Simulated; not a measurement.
Reactions of F₃GeH, SMILES `[F][GeH]([F])[F]`.

Isolated molecules relaxed with PBE0-D4/def2-TZVP; ΔE leaves out vibrations. CBS: MP2 limit from def2 TZ/QZ plus the TZ coupled-cluster correction, frozen cores. This one scheme is used for every species. Functionals use def2-TZVPP. For Ge, Se outer-core shells are correlated without core-valence functions, which leaves a few kJ/mol of doubt a bond. Scalar relativity is left out up to krypton. One conformer a species, not always the lowest.

```csv
reaction,ωB97M-V (kJ/mol),PBE-D4 (kJ/mol),CCSD(T)/CBS(def2) (kJ/mol)
`[F][GeH]([F])[F]` + `O[SiH3]` → `[F][GeH]([F])[O][SiH3]` + H–F,10,12,0
`[F][GeH]([F])[F]` + `C#N` → `N#[C][GeH]([F])[F]` + H–F,66,61,59
`[F][GeH]([F])[F]` + `C=CC` → `C=C[CH2][GeH]([F])[F]` + H–F,69,61,58
`[F][GeH]([F])[F]` + HCl → `[F][GeH]([F])[Cl]` + H–F,-5,-10,-8
`[F][GeH]([F])[F]` + CH₃SH → `C[S][GeH]([F])[F]` + H–F,20,8,12
`[F][GeH]([F])[F]` + H₂Se → `[F][GeH]([F])[SeH]` + H–F,12,1,5
```

Largest T1 diagnostic: 0.014, for `C#N`.

Wall-clock times of runs on species here: PBE0-D4/def2-TZVP vibrational analysis (12 runs), 1.2 s to 2.4 min each. They ran on 2 to 4 threads of various AMD EPYC, Arm Neoverse and Intel Xeon processors (where recorded), plus one NVIDIA H100 GPU for one of the runs. Some shared hosts and GPUs; development build.
